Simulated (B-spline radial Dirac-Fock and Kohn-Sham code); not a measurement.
# Radiative decay of the M5 hole in Ac³⁺

System: Ac³⁺ in the configuration [Xe] 4f14 5d10 6s2 6p6, inside a Watson sphere of charge -3 and radius 2 Å (a model of the Madelung potential; inside it an electron's potential energy is raised by 21.6 eV).

Input of the calculation (task.json; shells as n, l, electrons):

```json
{"items": [{
  "Z": 89,
  "q": 3,
  "cfg": [[1, 0, 2], [2, 0, 2], [2, 1, 6], [3, 0, 2], [3, 1, 6], [3, 2, 10], [4, 0, 2], [4, 1, 6], [4, 2, 10], [4, 3, 14], [5, 0, 2], [5, 1, 6], [5, 2, 10], [6, 0, 2], [6, 1, 6]],
  "A": 227,
  "rrms": 5.6697,
  "watson": [-3, 2.0],
  "do": ["binding", "quiet", "decay"],
  "holes": ["K", "L1", "L2", "L3", "M1", "M2", "M3", "M4", "M5", "N1", "N2", "N3", "N4", "N5", "N6", "N7"]
}]}
```

Command: `python xray_run.py task.json out`

Level of theory: a relativistic independent-particle model: LDA orbitals of the hole state, radiative multipoles to third order, Auger rates from the Coulomb interaction with a continuum orbital, Dirac-Fock energies; a radial atomic solver.

| line | multipole | energy (eV) | rate (s⁻¹) | share (%) |
| --- | --- | --- | --- | --- |
| Mζ1 | E1 | 2291.3 | 5.72e+12 | 2.84 |
| Mα2 | E1 | 2904.6 | 9.45e+12 | 4.68 |
| Mα1 | E1 | 2913.2 | 1.85e+14 | 91.7 |
| M5-O3 | E1 | 3045.7 | 1.27e+12 | 0.630 |
| M5-P3 | E1 | 3208.1 | 2.28e+11 | 0.113 |

The listed lines hold 100.0 % of the radiative rate. The radiative width is 0.133 eV in the length form and 0.133 eV in the velocity form; the two differ because the transition energies are not eigenvalue differences of the potential that gave the orbitals.
